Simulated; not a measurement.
Reaction: BaF2 (SMILES [F][Ba][F]) → BaF2+ (parent SMILES [F][Ba][F], doublet) + e-
Each species at its own B3LYP-D3(BJ)/def2-TZVP relaxed geometry; the linear cation wasn't shown to be a minimum.

Total energies in hartree. Radicals and triplets start from unrestricted determinants; spin-orbit coupling is neglected. Correlated methods leave the cores frozen (noble-gas shells, and filled d and f shells in the p block). Past Kr the def2 sets carry scalar-relativistic core potentials. The UHF reference of BaF2+ (parent SMILES [F][Ba][F], doublet) is spin-contaminated (<S^2> up to 0.07 over the pure value in the sets run). The determinant of BaF2+ (parent SMILES [F][Ba][F], doublet) is a saddle point of the SCF energy; a lower one exists, which strains HF and MP2 and can also affect the coupled-cluster energies built on it. The spin of BaF2+ was assumed. The cation was run as a linear molecule with two equal Ba-F bonds, and its ground state isn't established, so the energies below describe ionisation to this state only.

```tsv
species	HF/def2-TZVPP	CCSD(T)/def2-TZVPP	HF/def2-QZVPP	CCSD(T)/def2-QZVPP	CCSDT(Q)/def2-TZVPP
1: BaF2 (SMILES [F][Ba][F])	-224.22638	-224.78671	-224.24194	-224.85779	-224.78736
2: BaF2+ (parent SMILES [F][Ba][F], doublet)	-223.84953	-224.38585	-223.86353	-224.44898	-224.38829
```

### Question
Work out the electronic energy in eV for ionising relaxed BaF2 to this linear cation state, which needn't be the adiabatic ionisation energy: take Hartree-Fock from def2-QZVPP, extrapolate the CCSD(T) correlation energy as X^-3 (X = 3, 4), and add CCSDT(Q) - CCSD(T) in def2-TZVPP. 1 hartree = 27.211 eV.

### Answer

Species 1: correlation (64·(-0.61585) - 27·(-0.56033))/37 = -0.65636; step -0.00065; E1 = -224.24194 + (-0.65636) + (-0.00065) = -224.89895
Species 2: correlation (64·(-0.58545) - 27·(-0.53632))/37 = -0.62130; step -0.00244; E2 = -223.86353 + (-0.62130) + (-0.00244) = -224.48727
-1·E1 +1·E2 = 0.41168 hartree = 11.20 eV.
